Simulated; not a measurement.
Species: Lr I. Configuration: [Rn] 5f13 6d2 7s1 7p1 (not the ground configuration).

Calculated with a radial shooting solver on a logarithmic mesh with Libxc functionals: Dirac Kohn-Sham, PBE, spin-unpolarised, spherical densities, point nucleus; open shells fill j = l - 1/2 first.

Energy parts (eV):
part                       energy
total                 -1028182.04
kinetic                1367495.27
electron-nucleus      -2755321.44
Hartree                 375836.40
exchange-correlation    -16192.27

Orbitals (lengths in bohr, moments of r in powers of bohr; <r^-3> diverges for s and p1/2; r(max) is where P^2 peaks; r(90%) holds 90 % of the orbital's charge):
[
 {"orbital": "1s1/2", "occ.": "2", "eigenvalue (eV)": "-153854.1", "r(90%)": "0.0214", "r(max)": "0.006450", "<r^-3>": "-", "small-component weight": "1.68e-01"},
 {"orbital": "2s1/2", "occ.": "2", "eigenvalue (eV)": "-30059.21", "r(90%)": "0.0750", "r(max)": "0.04032", "<r^-3>": "-", "small-component weight": "4.06e-02"},
 {"orbital": "2p1/2", "occ.": "2", "eigenvalue (eV)": "-29059.73", "r(90%)": "0.0643", "r(max)": "0.02769", "<r^-3>": "-", "small-component weight": "4.07e-02"},
 {"orbital": "2p3/2", "occ.": "4", "eigenvalue (eV)": "-22213.50", "r(90%)": "0.0801", "r(max)": "0.03820", "<r^-3>": "53690", "small-component weight": "3.25e-02"},
 {"orbital": "3s1/2", "occ.": "2", "eigenvalue (eV)": "-7852.301", "r(90%)": "0.183", "r(max)": "0.1148", "<r^-3>": "-", "small-component weight": "1.41e-02"},
 {"orbital": "3p1/2", "occ.": "2", "eigenvalue (eV)": "-7403.565", "r(90%)": "0.175", "r(max)": "0.1056", "<r^-3>": "-", "small-component weight": "1.41e-02"},
 {"orbital": "3p3/2", "occ.": "4", "eigenvalue (eV)": "-5779.663", "r(90%)": "0.204", "r(max)": "0.1261", "<r^-3>": "14010", "small-component weight": "1.16e-02"},
 {"orbital": "3d3/2", "occ.": "4", "eigenvalue (eV)": "-5113.212", "r(90%)": "0.181", "r(max)": "0.09608", "<r^-3>": "2522", "small-component weight": "1.15e-02"},
 {"orbital": "3d5/2", "occ.": "6", "eigenvalue (eV)": "-4809.807", "r(90%)": "0.189", "r(max)": "0.1013", "<r^-3>": "1800", "small-component weight": "1.10e-02"},
 {"orbital": "4s1/2", "occ.": "2", "eigenvalue (eV)": "-2130.906", "r(90%)": "0.380", "r(max)": "0.2545", "<r^-3>": "-", "small-component weight": "5.34e-03"},
 {"orbital": "4p1/2", "occ.": "2", "eigenvalue (eV)": "-1923.345", "r(90%)": "0.380", "r(max)": "0.2497", "<r^-3>": "-", "small-component weight": "5.23e-03"},
 {"orbital": "4p3/2", "occ.": "4", "eigenvalue (eV)": "-1476.640", "r(90%)": "0.435", "r(max)": "0.2882", "<r^-3>": "3935", "small-component weight": "4.30e-03"},
 {"orbital": "4d3/2", "occ.": "4", "eigenvalue (eV)": "-1161.140", "r(90%)": "0.435", "r(max)": "0.2746", "<r^-3>": "681.0", "small-component weight": "4.08e-03"},
 {"orbital": "4d5/2", "occ.": "6", "eigenvalue (eV)": "-1083.557", "r(90%)": "0.451", "r(max)": "0.2850", "<r^-3>": "470.7", "small-component weight": "3.87e-03"},
 {"orbital": "4f5/2", "occ.": "6", "eigenvalue (eV)": "-667.9026", "r(90%)": "0.440", "r(max)": "0.2364", "<r^-3>": "123.8", "small-component weight": "3.53e-03"},
 {"orbital": "4f7/2", "occ.": "8", "eigenvalue (eV)": "-645.9738", "r(90%)": "0.447", "r(max)": "0.2409", "<r^-3>": "113.9", "small-component weight": "3.44e-03"},
 {"orbital": "5s1/2", "occ.": "2", "eigenvalue (eV)": "-503.4595", "r(90%)": "0.754", "r(max)": "0.5147", "<r^-3>": "-", "small-component weight": "1.90e-03"},
 {"orbital": "5p1/2", "occ.": "2", "eigenvalue (eV)": "-416.7190", "r(90%)": "0.781", "r(max)": "0.5242", "<r^-3>": "-", "small-component weight": "1.79e-03"},
 {"orbital": "5p3/2", "occ.": "4", "eigenvalue (eV)": "-297.9474", "r(90%)": "0.898", "r(max)": "0.5997", "<r^-3>": "1039", "small-component weight": "1.42e-03"},
 {"orbital": "5d3/2", "occ.": "4", "eigenvalue (eV)": "-173.9831", "r(90%)": "0.993", "r(max)": "0.6305", "<r^-3>": "156.2", "small-component weight": "1.20e-03"},
 {"orbital": "5d5/2", "occ.": "6", "eigenvalue (eV)": "-156.5966", "r(90%)": "1.03", "r(max)": "0.6535", "<r^-3>": "105.6", "small-component weight": "1.12e-03"},
 {"orbital": "6s1/2", "occ.": "2", "eigenvalue (eV)": "-75.1930", "r(90%)": "1.65", "r(max)": "1.067", "<r^-3>": "-", "small-component weight": "4.76e-04"},
 {"orbital": "6p1/2", "occ.": "2", "eigenvalue (eV)": "-48.5054", "r(90%)": "1.85", "r(max)": "1.148", "<r^-3>": "-", "small-component weight": "3.87e-04"},
 {"orbital": "6p3/2", "occ.": "4", "eigenvalue (eV)": "-29.2574", "r(90%)": "2.27", "r(max)": "1.364", "<r^-3>": "153.8", "small-component weight": "2.60e-04"},
 {"orbital": "5f5/2", "occ.": "6", "eigenvalue (eV)": "-18.4591", "r(90%)": "1.50", "r(max)": "0.7519", "<r^-3>": "16.37", "small-component weight": "6.58e-04"},
 {"orbital": "5f7/2", "occ.": "7", "eigenvalue (eV)": "-15.7002", "r(90%)": "1.55", "r(max)": "0.7678", "<r^-3>": "14.58", "small-component weight": "6.25e-04"},
 {"orbital": "7s1/2", "occ.": "1", "eigenvalue (eV)": "-6.2574", "r(90%)": "4.86", "r(max)": "2.791", "<r^-3>": "-", "small-component weight": "5.37e-05"},
 {"orbital": "6d3/2", "occ.": "2", "eigenvalue (eV)": "-3.3898", "r(90%)": "4.22", "r(max)": "1.881", "<r^-3>": "8.657", "small-component weight": "9.15e-05"},
 {"orbital": "6d5/2", "occ.": "0", "eigenvalue (eV)": "-2.5050", "r(90%)": "4.74", "r(max)": "2.031", "<r^-3>": "5.011", "small-component weight": "7.40e-05"},
 {"orbital": "7p1/2", "occ.": "1", "eigenvalue (eV)": "-2.3991", "r(90%)": "6.73", "r(max)": "3.581", "<r^-3>": "-", "small-component weight": "2.75e-05"},
 {"orbital": "7p3/2", "occ.": "0", "eigenvalue (eV)": "-1.3552", "r(90%)": "8.61", "r(max)": "4.509", "<r^-3>": "7.958", "small-component weight": "1.66e-05"}
]

The highest occupied level is 7p1/2 at -2.399 eV. The configuration is held as typed, so some empty levels lie below it. Summed over all electrons, <r^2> = 96.53 bohr^2, which gives a Langevin (diamagnetic) susceptibility term of -76.4 x 10^-6 cm^3/mol.

Cost: the calculation behind this needed 0.29 s of wall time on one thread (processor not recorded).
